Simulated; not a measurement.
Program: an electronic-structure code.

input.yaml

```yaml
crystal:
  periodic: [false, false, false]
  atoms:
    - { symbol: H, position_ang: [0.407477, 1.100205, 1.370208] }
    - { symbol: "N", position_ang: [0.112797, 0.117878, 1.192128] }
    - { symbol: C, position_ang: [-0.08495, -0.217239, -0.117249] }
    - { symbol: Si, position_ang: [-0.889118, -1.917908, -0.488305] }
    - { symbol: "N", position_ang: [0.280947, 0.621347, -1.052592] }
    - { symbol: H, position_ang: [0.750247, 2.188698, -0.237033] }
    - { symbol: O, position_ang: [0.977356, 2.718383, 0.589095] }
    - { symbol: H, position_ang: [-0.318889, -0.423323, 1.933977] }
    - { symbol: H, position_ang: [-0.809544, -2.835562, 0.69819] }
    - { symbol: H, position_ang: [-0.175608, -2.530853, -1.654156] }
    - { symbol: H, position_ang: [-2.330039, -1.723227, -0.852931] }
    - { symbol: H, position_ang: [0.125751, 0.242805, -1.993778] }
    - { symbol: H, position_ang: [1.953473, 2.658795, 0.612548] }
magnetization:
  spin_polarized: true
basis:
  gaussian: { orbitals: "6-31G*" }
hamiltonian:
  xc: pbe
  dispersion: d4
neb:
  order_check: false
  images: 7
  f_tol: 0.5
  max_iterations: 8
  final_atoms:
    - { symbol: H, position_ang: [0.5852209, 1.87502716, 1.24008386] }
    - { symbol: "N", position_ang: [0.03122076, 0.13571401, 1.24454123] }
    - { symbol: C, position_ang: [-0.08852022, -0.24729946, -0.00109527] }
    - { symbol: Si, position_ang: [-0.88838002, -1.91332045, -0.51082628] }
    - { symbol: "N", position_ang: [0.36428071, 0.57274071, -0.99521827] }
    - { symbol: H, position_ang: [0.63960947, 1.53231749, -0.70046523] }
    - { symbol: O, position_ang: [0.94652868, 2.68448192, 0.76089068] }
    - { symbol: H, position_ang: [-0.29572293, -0.58182668, 1.90094659] }
    - { symbol: H, position_ang: [-0.71861106, -2.87031762, 0.62900667] }
    - { symbol: H, position_ang: [-0.25468793, -2.47446825, -1.75152041] }
    - { symbol: H, position_ang: [-2.35235215, -1.71804859, -0.77324016] }
    - { symbol: H, position_ang: [0.12255345, 0.39231772, -1.96410457] }
    - { symbol: H, position_ang: [1.90876034, 2.61268103, 0.92110316] }
  initial_path: idpp
  optimiser: quickmin
```

Launched with:

```bash
$ dft run input.yaml --threads 4 --pin off --max-ram 5120MiB --backend cpu --events-out ev --progress --plain --runs-dir out
```

Q: Does this input run?

A: The program refused the input.

```
Error: YAML parse error: error: line 44 column 14: unknown variant `quickmin`, expected one of quadratic_models, fire, lbfgs
  --> <input>:44:14
   |
42 |     - { symbol: H, position_ang: [1.90876034, 2.61268103, 0.92110316] }
43 |   initial_path: idpp
44 |   optimiser: quickmin
   |              ^ unknown variant `quickmin`, expected one of quadratic_models, fire, lbfgs
```

The PBE-D4/6-31G* path search behind this (13 atoms in its input) lasted 0.03 s of wall time on 4 threads of Arm Neoverse N1. The host was shared, and the program was a development build.
